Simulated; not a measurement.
All-electron atom: Po in [Hg] 6p4. Method: scalar-relativistic Kohn-Sham, PBEsol, spin-polarised, spherical densities, finite nucleus; open shells are filled with parallel spins first (spin-orbit coupling, left out, can overturn this in heavy ions); Fermi nuclear charge, rms radius 5.5628 fm; computed with a radial shooting solver on a logarithmic mesh with Libxc functionals.

Radial electron density D(r) = 4 pi r^2 rho(r):

| r (bohr) | D(r) (e/bohr) | spin D(r) |
|---|---|---|
| 0.0006946 | 8.209 | -0.0000285 |
| 0.0009489 | 12.90 | -0.0000437 |
| 0.001286 | 19.72 | -0.0000642 |
| 0.001743 | 29.52 | -0.0000891 |
| 0.002381 | 43.36 | -0.000112 |
| 0.003227 | 60.70 | -0.000108 |
| 0.004409 | 81.30 | -0.0000122 |
| 0.005975 | 100.9 | 0.000319 |
| 0.008162 | 115.0 | 0.00122 |
| 0.01106 | 117.7 | 0.00321 |
| 0.01499 | 110.3 | 0.00699 |
| 0.02048 | 104.6 | 0.0129 |
| 0.02776 | 118.2 | 0.0184 |
| 0.03792 | 148.7 | 0.0175 |
| 0.05139 | 159.4 | 0.00551 |
| 0.06965 | 136.0 | -0.00403 |
| 0.09516 | 129.0 | 0.0147 |
| 0.129 | 150.9 | 0.0331 |
| 0.1762 | 122.5 | 0.00321 |
| 0.2388 | 86.78 | 0.0227 |
| 0.3236 | 102.3 | 0.0613 |
| 0.4421 | 78.56 | -0.00305 |
| 0.5992 | 38.21 | 0.107 |
| 0.8186 | 27.68 | 0.129 |
| 1.109 | 18.22 | -0.0401 |
| 1.516 | 8.322 | 0.346 |
| 2.054 | 4.259 | 0.894 |
| 2.784 | 2.220 | 0.818 |
| 3.803 | 0.7892 | 0.347 |
| 5.154 | 0.1646 | 0.0704 |
| 7.041 | 0.01635 | 0.00572 |
| 9.543 | 0.0006826 | 0.000140 |

D(r) has 4 maxima, at r = 0.0101, 0.0482, 0.133, 0.340 bohr, and minima at 0.0198, 0.0851, 0.241 bohr, inside which lie 1.86, 10.92, 30.03 electrons.

Run time: the run behind this needed 0.29 s of wall time on one thread (processor not recorded).
